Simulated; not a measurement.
Neutral gadolinium, 64 electrons, occupied as [Xe] 4f7 6s2 7s1 (not the ground configuration). All-electron calculation, scalar-relativistic Kohn-Sham, LDA (Slater exchange, Perdew-Wang correlation), spin-unpolarised, spherical densities, finite nucleus; Fermi nuclear charge, rms radius 5.1569 fm. Program: a radial shooting solver on a logarithmic mesh with Libxc functionals.

Normalised radial functions P(r) = r R(r), r in bohr:

r             4f       6s
0.001096  0.0000   0.0165
0.001296  0.0000   0.0189
0.001533  0.0000   0.0215
0.0018    0.0000   0.0243
0.002129  0.0000   0.0276
0.002518  0.0000   0.0311
0.002979  0.0000   0.0349
0.003524  0.0000   0.0388
0.004168  0.0000   0.0429
0.004931  0.0000   0.0469
0.005833  0.0000   0.0507
0.0069    0.0000   0.0539
0.008097  0.0000   0.0561
0.009579  0.0000   0.0570
0.01133   0.0000   0.0561
0.0134    0.0001   0.0526
0.01586   0.0002   0.0458
0.01876   0.0003   0.0353
0.02219   0.0006   0.0206
0.02625   0.0010   0.0019
0.03105   0.0019  -0.0202
0.03644   0.0033  -0.0428
0.0431    0.0058  -0.0654
0.05099   0.0101  -0.0830
0.06031   0.0173  -0.0907
0.07135   0.0291  -0.0837
0.0844    0.0479  -0.0590
0.09984   0.0767  -0.0168
0.1181    0.1197   0.0369
0.1397    0.1810   0.0900
0.1639    0.2599   0.1246
0.1939    0.3664   0.1277
0.2294    0.4960   0.0870
0.2714    0.6421   0.0068
0.321     0.7923  -0.0903
0.3798    0.9283  -0.1680
0.4492    1.0301  -0.1891
0.5314    1.0812  -0.1337
0.6286    1.0740  -0.0116
0.7377    1.0160   0.1309
0.8727    0.9122   0.2559
1.032     0.7797   0.3070
1.221     0.6350   0.2571
1.445     0.4924   0.1109
1.709     0.3628  -0.0977
2.021     0.2531  -0.3174
2.391     0.1664  -0.4967
2.829     0.1025  -0.5987
3.319     0.0602  -0.6103
3.927     0.0315  -0.5412
4.645     0.0148  -0.4179
5.495     0.0061  -0.2806
6.5       0.0021  -0.1636
7.689     0.0006  -0.0822
9.096     0.0001  -0.0348
10.76     0.0000  -0.0120
12.73     0.0000  -0.0033
14.94     0.0000  -0.0007
17.67     0.0000  -0.0001
20.9      0.0000  0.0000
24.72     0.0000  0.0000
29.25     0.0000  0.0000

4f: eigenvalue -14.382 eV, 0 radial nodes, <r> = 0.859 bohr, 90 % of the charge inside 1.47 bohr. 6s: eigenvalue -7.314 eV, 5 radial nodes at r = 0.0267, 0.105, 0.275, 0.637, 1.59 bohr, <r> = 3.57 bohr, 90 % of the charge inside 5.19 bohr.

The calculation behind this took 0.14 s on one thread (processor not recorded).
